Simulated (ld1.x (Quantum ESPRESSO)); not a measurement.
Am TM: all-electron and pseudo phase curves

Am (Z = 95), norm-conserving Troullier–Martins (Kleinman–Bylander form), made with ld1.x (Quantum ESPRESSO) 7.5 (PBE, scalar-relativistic). Core [Rn] 5f6, reference 6d1 7s2 7p0. Waves: 7p (bound, empty): rc 3.50 bohr; 6d (bound): rc 2.90 bohr; 7s (bound): rc 3.10 bohr. Local part: the s channel. Core correction: none.

The phase is arctan(r·u′/u) with u = r·R(r), unwrapped; energies in Ry, scanned from -2 to 5 Ry. A pole is an energy at which the radial function vanishes at the test radius. The pseudo phase is shifted by a multiple of π to meet the all-electron one at the reference energy, and phase errors are pseudo minus all-electron; the curves can meet again beyond the range given. Levels narrower than the energy grid can be missing from the lists of poles.

```
channel  radius (bohr)  reference energy (Ry)  poles, all-electron  poles, pseudo  unbroken range about the reference energy with phases within 0.05 rad  phase error 1 Ry above the reference energy (rad)
      s           3.82                  -0.33           0.57, 4.97     0.53, 3.33                                                              below 1.3                                             -0.013
      p           3.82                  -0.08          -1.83, 1.67           1.23                                                            -1.6 to 0.2                                             -0.073
      d           3.82                  -0.15           0.19, 3.43     0.20, 4.01                                                              below 1.0                                             +0.027
```

Phases in the d channel:

```
E (Ry)  all-electron  pseudo
 -2.00         1.378   1.378
 -1.76         1.363   1.364
 -1.52         1.344   1.345
 -1.28         1.319   1.320
 -1.04         1.282   1.283
 -0.80         1.219   1.221
 -0.56         1.082   1.084
 -0.32         0.507   0.511
 -0.08        -1.182  -1.181
  0.16        -1.548  -1.544
  0.40        -1.677  -1.669
  0.64        -1.769  -1.754
  0.88        -1.872  -1.842
  1.12        -2.039  -1.965
  1.36        -2.423  -2.197
  1.60        -3.391  -2.765
  1.84        -4.130  -3.713
  2.08        -4.395  -4.205
  2.32        -4.516  -4.405
  2.56        -4.586  -4.508
  2.80        -4.633  -4.571
  3.04        -4.668  -4.614
  3.28        -4.697  -4.646
  3.52        -4.721  -4.671
  3.76        -4.745  -4.693
  4.00        -4.768  -4.712
  4.24        -4.793  -4.729
  4.48        -4.821  -4.745
  4.72        -4.858  -4.762
  4.96        -4.909  -4.779
```

The run behind this took 2.6 s on one thread (processor not recorded).
